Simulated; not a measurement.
Values are calculated unless marked as measured or tabulated.
Ionisation ladder of berkelium, from Bk57+ to Bk61+. Each ion is in the ground configuration listed by NIST, and IE = E(next ion) - E(this ion). Code: a radial shooting solver on a logarithmic mesh with Libxc functionals. Model: scalar-relativistic Kohn-Sham, SCAN, spin-polarised, spherical densities, finite nucleus; open shells are filled with parallel spins first (spin-orbit coupling, left out, can overturn this in heavy ions); meta-GGA in the generalised Kohn-Sham scheme; Fermi nuclear charge, rms radius 5.82 fm (estimated from 0.836 A^(1/3) + 0.57 fm).

[
 {"species": "Bk57+", "configuration": "[Kr] 4d4", "E (hartree)": "-29525.4233", "IE, Delta-SCF (eV)": "3599.2", "<r> HOMO (bohr)": "0.285", "IE, NIST (eV)": "3630", "kind": "theory", "error (eV)": "-30.8"},
 {"species": "Bk58+", "configuration": "[Kr] 4d3", "E (hartree)": "-29393.1556", "IE, Delta-SCF (eV)": "3677.8", "<r> HOMO (bohr)": "0.284", "IE, NIST (eV)": "3709", "kind": "theory", "error (eV)": "-31.2"},
 {"species": "Bk59+", "configuration": "[Kr] 4d2", "E (hartree)": "-29257.9984", "IE, Delta-SCF (eV)": "3756.6", "<r> HOMO (bohr)": "0.283", "IE, NIST (eV)": "3797", "kind": "theory", "error (eV)": "-40.4"},
 {"species": "Bk60+", "configuration": "[Kr] 4d1", "E (hartree)": "-29119.9473", "IE, Delta-SCF (eV)": "3835.4", "<r> HOMO (bohr)": "0.281", "IE, NIST (eV)": "3877", "kind": "theory", "error (eV)": "-41.6"},
 {"species": "Bk61+", "configuration": "[Kr]", "E (hartree)": "-28978.9993", "IE, Delta-SCF (eV)": "4315.3", "<r> HOMO (bohr)": "0.283", "IE, NIST (eV)": "4202", "kind": "theory", "error (eV)": "+113.3"}
]

Reference values: NIST Atomic Spectra Database (exp. = measured, semi-emp. = semi-empirical, theory = theoretical value adopted there). The ionisation energy per charge of the ion left behind rises most, in proportion, at Bk61+ ([Kr]), from 62.875 to 69.601 eV. Open shells are spherical and high-spin; term and fine-structure splittings are not resolved. Spin-orbit splitting is averaged out at the scalar-relativistic level.

Cost: 6 timed runs behind this needed 0.22 to 5.7 s of wall time each (median 0.24 s), on one thread (processor not recorded).
